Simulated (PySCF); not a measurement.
Cartesian coordinates (Å):
```xyz
11

W     -0.0326     0.0171     0.0360
Cl     0.2080     1.3575     1.9323
Cl     2.0005     0.9113    -0.7389
Cl     0.2243    -1.6865    -1.5395
Cl    -1.0969     1.6009    -1.3570
N     -1.9077    -0.4074     0.3987
H     -2.6977     0.0750    -0.0285
H     -2.2075    -1.1409     1.0401
N      0.5150    -1.3963     1.2779
H      0.6525    -2.3704     1.0086
H      0.6462    -1.2559     2.2796
```
Charge 0, multiplicity 1.

**Question.** Give the charge on the central atom (Mulliken), HOMO–LUMO gap, HOMO, LUMO, total energy and dipole moment at the level TPSSh-D3(BJ)/def2-TZVP // r2SCAN-D4/def2-SVP run with PySCF.

**Answer.** 
```json
{
 "charge on the central atom (Mulliken)": "1.25 e",
 "HOMO–LUMO gap": "2.81 eV",
 "HOMO": "-7.56 eV",
 "LUMO": "-4.75 eV",
 "total_energy": "-2020.2301 Ha",
 "dipole_moment": "5.46 D"
}
```
